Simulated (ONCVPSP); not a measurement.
# Pseudopotential generation for Np (Z = 93): ONCV, BLYP, scalar-relativistic.

ONCVPSP 4.0.1 input, shortened (lines: element, Z, core and valence counts, functional; n l f; lmax; l rc ep ncon nbas qcut; lloc lpopt rc5 dvloc0; l nproj debl; icmod fcfact rcfact), BLYP, scalar-relativistic:

```
  Np 93.00   13    5  -106131      upf
    1    0    2.00
    2    0    2.00
    2    1    6.00
    3    0    2.00
    3    1    6.00
    3    2   10.00
    4    0    2.00
    4    1    6.00
    4    2   10.00
    4    3   14.00
    5    0    2.00
    5    1    6.00
    5    2   10.00
    5    3    4.00
    6    0    2.00
    6    1    6.00
    6    2    1.00
    7    0    2.00
    3
    0    2.30    0.00    3    8    4.70
    1    1.95    0.00    4    8    4.50
    2    4.00    0.00    4    9    4.80
    3    1.65    0.00    5   10    9.90
    3    5    1.65    0.00
    0    3    2.20
    1    2    1.50
    2    1    3.70
    3    0    2.30
    3    4.25    1.65
```

- Cutoffs needed: 41 Ha and 51 Ha (the cutoffs (Ha) at which the residual kinetic energy of the hardest occupied pseudo-wave falls to 1 and 0.1 mHa per electron)
- Ghost test: ghosts flagged at negative energy: s at -64.5 eV, d at -0.14 eV; GHOST(+) flagged for p at 11.9 eV; a true bound ghost makes a file unfit for plane-wave use
- Configuration tests: 1 of 4 tests not solved or not reliable
- rms error of d²Exc/dni dnj: 5.29 mHa without and 1.92 mHa with the model core

Cost: the ONCVPSP run behind this needed 7.7 s on one thread (processor not recorded).
